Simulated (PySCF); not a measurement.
Compounds:

A. `O=[P@@]1(C2CC2)C(C)=C1`
B. `O=CC1=C(C(OC)=O)OC=P1`
C. SMILES [C@H]12[C@@H](F)[C@](F)(CC1)CC2
D. SMILES C=C(C)[C@H](C)C#N
E. `InChI=1S/C5H3F3NP/c6-5(7,8)4-3-10-2-1-9-4/h1-3H`

Spectrum 1. ¹H NMR (400 MHz, computed): δ 4.76 (m, 1H), 2.46 (m, 1H), 2.43 (m, 1H), 1.95 (m, 1H), 1.83 (m, 1H), 1.76 (m, 1H), 1.66 (m, 1H), 1.64 (m, 1H), 1.46 (m, 1H), 1.31 (m, 1H). ¹³C{¹H} NMR (computed): δ 104.6 (C), 99.7 (CH), 39.5 (CH), 32.4 (CH2), 31.5 (CH2), 29.6 (CH2), 25.4 (CH2).

Spectrum 2. ¹H NMR (400 MHz, computed): δ 8.90 (m, 1H), 2.49 (m, 3H), 1.12 (m, 1H), 1.10 (m, 1H), 0.81 (m, 1H), 0.80 (m, 1H), 0.11 (m, 1H). ¹³C{¹H} NMR (computed): δ 185.9 (C), 163.7 (CH), 19.5 (CH3), 13.6 (CH), 4.3 (CH2), 3.9 (CH2).

Spectrum 3. ¹H NMR (400 MHz, computed): δ 9.55 (m, 1H), 9.47 (m, 1H), 9.14 (m, 1H). ¹³C{¹H} NMR (computed): δ 159.7 (CH), 157.2 (CH), 156.3 (CH), 156.2 (C), 131.8 (C).

Spectrum 4. ¹H NMR (400 MHz, computed): δ 11.36 (m, 1H), 8.94 (m, 1H), 4.20 (s, 3H). ¹³C{¹H} NMR (computed): δ 194.3 (CH), 193.9 (CH), 165.0 (C), 162.8 (C), 157.0 (C), 54.3 (CH3).

Spectrum 5. ¹H NMR (400 MHz, computed): δ 5.23 (q, J = 1.9 Hz, 1H), 5.22 (q, J = 1.4 Hz, 1H), 3.15 (q, J = 7.9 Hz, 1H), 2.08 (t, J = 1.6 Hz, 3H), 1.43 (d, J = 7.9 Hz, 3H). ¹³C{¹H} NMR (computed): δ 152.3 (C), 125.8 (C), 120.8 (CH2), 35.5 (CH), 21.7 (CH3), 20.3 (CH3).

Computed data (PySCF 2.14): coordinates at the GFN2-xTB level, GIAO PBE0/pcSseg-1 shieldings, spin–spin couplings from B3LYP/pcJ-1 (spin–dipole term left out of most H,H and C,H couplings). No solvent, one computed conformer, non-relativistic, equivalent nuclei averaged.

δ = σ(ref) − σ, references computed at the same level: ¹H and ¹³C vs TMS. Multiplet labels drop J under 1 Hz and among equivalent protons, and merge close values. Unscaled 3J(H,H) run several per cent high. Splittings of carbon signals by F and P are missing where no couplings were computed. Where no couplings were computed, multiplicities follow the n + 1 count of equivalent neighbours, and m marks all less simple cases (inequivalent or close neighbours, rings, F or P nearby). Shifts are as computed. Against solution values, carbons near 30 ppm lie about +3 ppm off and those near 130 ppm about +5 ppm. Of 1211 compounds with measured shifts, 218 miss one by over three times the rms of a fit or turn the order of signals round; such compounds aren't used in these exercises.

Problem. Which spectrum belongs to which compound?

Solution. 1–C, 2–A, 3–E, 4–B, 5–D.

- Spectrum 1 (C): 7 ¹³C signals; δC 104.6 is a fully substituted sp3 carbon bonded to F; δC 99.7 is an sp3 CH bonded to F.
- Spectrum 2 (A): 6 ¹³C signals; δC 163.7 is an alkene CH; δC 19.5 is an allylic methyl carbon.
- Spectrum 3 (E): 5 ¹³C signals; δC 156.3 is an aromatic CH next to a ring nitrogen; δC 131.8 is a CF3 carbon.
- Spectrum 4 (B): 6 ¹³C signals; δC 193.9 is an aldehyde carbonyl carbon; δC 165.0 is an ester carbonyl carbon.
- Spectrum 5 (D): 6 ¹³C signals; δC 152.3 is a fully substituted alkene carbon; δC 125.8 is a nitrile carbon.

Wall-clock times: PBE0/pcSseg-1 NMR shielding (5 runs, 13 to 19 atoms), 19 s to 1.9 min each; B3LYP/pcJ-1 indirect spin-spin coupling (16 atoms), 1.9 min. They ran on one thread of Arm Neoverse N1 or Arm Neoverse V2 (where recorded). Each time covers all that its run computed. Some hosts were shared with other jobs.
